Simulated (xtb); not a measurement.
xtb input (GFN2-xTB):

```bash
xtb mol.xyz --gfn 2 --sp --chrg 0 --uhf 1
```
mol.xyz:
```
13

C     -2.13110195    -0.22597586     0.03861572
C     -0.65543000    -0.08573824     0.00064284
C      0.26733367    -0.95745589    -0.62924063
C      1.53318540    -0.45514143    -0.41821869
C      1.41792509     0.77784075     0.37201196
C      0.10001640     0.99375153     0.62017864
H     -2.48854845    -0.29788854     1.07134120
H     -2.46917949    -1.10772140    -0.50452064
H     -2.61743225     0.65492239    -0.39333778
H      0.00847186    -1.85194702    -1.17372397
H      2.46145742    -0.88252598    -0.76739162
H      2.24815498     1.38999656     0.68915933
H     -0.33449555     1.81147864     1.17453442
```

Output:

```
-----------------------------------------------------------
     |                   =====================                   |
     |                           x T B                           |
     |                   =====================                   |
     |                         S. Grimme                         |
     |          Mulliken Center for Theoretical Chemistry        |
     |                    University of Bonn                     |
      -----------------------------------------------------------

   xtb is free software: you can redistribute it and/or modify it under
   the terms of the GNU Lesser General Public License as published by
   the Free Software Foundation, either version 3 of the License, or
   (at your option) any later version.

   xtb is distributed in the hope that it will be useful,
   but WITHOUT ANY WARRANTY; without even the implied warranty of
   MERCHANTABILITY or FITNESS FOR A PARTICULAR PURPOSE.  See the
   GNU Lesser General Public License for more details.

   Cite this work as:
   * C. Bannwarth, E. Caldeweyher, S. Ehlert, A. Hansen, P. Pracht,
     J. Seibert, S. Spicher, S. Grimme, WIREs Comput. Mol. Sci., 2020, 11,
     e01493. DOI: 10.1002/wcms.1493

   for GFN2-xTB:
   * C. Bannwarth, S. Ehlert and S. Grimme., J. Chem. Theory Comput., 2019,
     15, 1652-1671. DOI: 10.1021/acs.jctc.8b01176
   for GFN1-xTB:
   * S. Grimme, C. Bannwarth, P. Shushkov, J. Chem. Theory Comput., 2017,
     13, 1989-2009. DOI: 10.1021/acs.jctc.7b00118
   for GFN0-xTB:
   * P. Pracht, E. Caldeweyher, S. Ehlert, S. Grimme, ChemRxiv, 2019, preprint.
     DOI: 10.26434/chemrxiv.8326202.v1
   for GFN-FF:
   * S. Spicher and S. Grimme, Angew. Chem. Int. Ed., 2020, 59, 15665-15673.
     DOI: 10.1002/anie.202004239

   for ALPB and GBSA implicit solvation:
   * S. Ehlert, M. Stahn, S. Spicher, S. Grimme, J. Chem. Theory Comput.,
     2021, 17, 4250-4261. DOI: 10.1021/acs.jctc.1c00471

   for ddCOSMO and CPCM-X implicit solvation:
   * M. Stahn, S. Ehlert, S. Grimme, J. Phys. Chem. A,
     2023, XX, XXXX-XXXX. DOI: 10.1021/acs.jpca.3c04382

   for DFT-D4:
   * E. Caldeweyher, C. Bannwarth and S. Grimme, J. Chem. Phys., 2017,
     147, 034112. DOI: 10.1063/1.4993215
   * E. Caldeweyher, S. Ehlert, A. Hansen, H. Neugebauer, S. Spicher,
     C. Bannwarth and S. Grimme, J. Chem. Phys., 2019, 150, 154122.
     DOI: 10.1063/1.5090222
   * E. Caldeweyher, J.-M. Mewes, S. Ehlert and S. Grimme, Phys. Chem. Chem. Phys.
     2020, 22, 8499-8512. DOI: 10.1039/D0CP00502A

   for sTDA-xTB:
   * S. Grimme and C. Bannwarth, J. Chem. Phys., 2016, 145, 054103.
     DOI: 10.1063/1.4959605

   in the mass-spec context:
   * V. Asgeirsson, C. Bauer and S. Grimme, Chem. Sci., 2017, 8, 4879.
[...]
         :: repulsion energy           0.288454775366 Eh    ::
         :: add. restraining           0.000000000000 Eh    ::
         :: total charge               0.000000000000 e     ::
         :::::::::::::::::::::::::::::::::::::::::::::::::::::

           -------------------------------------------------
          |                Property Printout                |
           -------------------------------------------------

    * Orbital Energies and Occupations

         #    Occupation            Energy/Eh            Energy/eV
      -------------------------------------------------------------
         1        2.0000           -0.6381101             -17.3639
       ...           ...                  ...                  ...
         4        2.0000           -0.5757289             -15.6664
         5        2.0000           -0.5381069             -14.6426
         6        2.0000           -0.5304608             -14.4346
         7        2.0000           -0.5128111             -13.9543
         8        2.0000           -0.4969039             -13.5214
         9        2.0000           -0.4841617             -13.1747
        10        2.0000           -0.4518645             -12.2959
        11        2.0000           -0.4493622             -12.2278
        12        2.0000           -0.4468686             -12.1599
        13        2.0000           -0.4380334             -11.9195
        14        2.0000           -0.4309632             -11.7271
        15        1.9998           -0.3636156              -9.8945
        16        1.0002           -0.3469608              -9.4413 (HOMO)
        17                         -0.1539859              -4.1902 (LUMO)
        18                         -0.1500144              -4.0821
        19                          0.0962718               2.6197
        20                          0.1113159               3.0291
        21                          0.1413240               3.8456
        22                          0.1579839               4.2990
        23                          0.1750516               4.7634
        24                          0.2019614               5.4956
        25                          0.2325218               6.3272
        26                          0.2417547               6.5785
        27                          0.2780368               7.5658
       ...                                ...                  ...
        31                          0.6514844              17.7278
      -------------------------------------------------------------
                  HL-Gap            0.1929749 Eh            5.2511 eV
             Fermi-level           -0.3028808 Eh           -8.2418 eV

     #   Z          covCN         q      C6AA      α(0)
     1   6 C        3.752    -0.105    22.559     6.773
     2   6 C        3.090     0.036    27.083     8.530
     3   6 C        2.978    -0.070    29.732     8.944
     4   6 C        3.030    -0.026    28.623     8.775
     5   6 C        3.004    -0.042    29.026     8.838
     6   6 C        2.991    -0.066    29.622     8.928
     7   1 H        0.924     0.061     2.183     2.310
     8   1 H        0.925     0.048     2.349     2.397
     9   1 H        0.924     0.061     2.187     2.313
    10   1 H        0.926     0.023     2.681     2.560
    11   1 H        0.926     0.029     2.604     2.523
    12   1 H        0.926     0.026     2.646     2.544
    13   1 H        0.926     0.023     2.684     2.562

 Mol. C6AA /au·bohr⁶  :       1811.239843
 Mol. C8AA /au·bohr⁸  :      43252.885227
 Mol. α(0) /au        :         67.997922

Wiberg/Mayer (AO) data.
largest (>0.10) Wiberg bond orders for each atom

 ---------------------------------------------------------------------------
     #   Z sym  total        # sym  WBO       # sym  WBO       # sym  WBO
 ---------------------------------------------------------------------------
     1   6 C    3.997 --     2 C    1.072     8 H    0.984     9 H    0.950
                             7 H    0.949
     2   6 C    3.810 --     3 C    1.300     6 C    1.176     1 C    1.072
                             4 C    0.130
     3   6 C    3.978 --     4 C    1.560     2 C    1.300    10 H    0.972
     4   6 C    3.898 --     3 C    1.560     5 C    1.150    11 H    0.975
                             2 C    0.130
     5   6 C    3.961 --     6 C    1.690     4 C    1.150    12 H    0.974
     6   6 C    3.977 --     5 C    1.690     2 C    1.176    13 H    0.973
     7   1 H    0.995 --     1 C    0.949
     8   1 H    0.997 --     1 C    0.984
     9   1 H    0.996 --     1 C    0.950
    10   1 H    0.999 --     3 C    0.972
    11   1 H    0.999 --     4 C    0.975
    12   1 H    0.999 --     5 C    0.974
    13   1 H    0.999 --     6 C    0.973
 ---------------------------------------------------------------------------

Topologies differ in total number of bonds
Writing topology from bond orders to xtbtopo.mol

molecular dipole:
                 x           y           z       tot (Debye)
 q only:       -0.444      -0.039       0.015
   full:       -0.469      -0.038       0.018       1.196
molecular quadrupole (traceless):
                xx          xy          yy          xz          yz          zz
 q only:        2.314       0.054      -1.070      -0.291       0.201      -1.244
  q+dip:        4.120       0.072      -1.017      -0.707       2.256      -3.103
   full:        2.987      -0.003      -1.099      -0.480       0.876      -1.888

           -------------------------------------------------
Note: The following floating-point exceptions are signalling: IEEE_UNDERFLOW_FLAG IEEE_DENORMAL
normal termination of xtb
          | TOTAL ENERGY              -16.328860851900 Eh   |
          | GRADIENT NORM               0.018511400352 Eh/α |
          | HOMO-LUMO GAP               5.251115354940 eV   |
           -------------------------------------------------

------------------------------------------------------------------------
------------------------------------------------------------------------
 total:
 SCF:
```
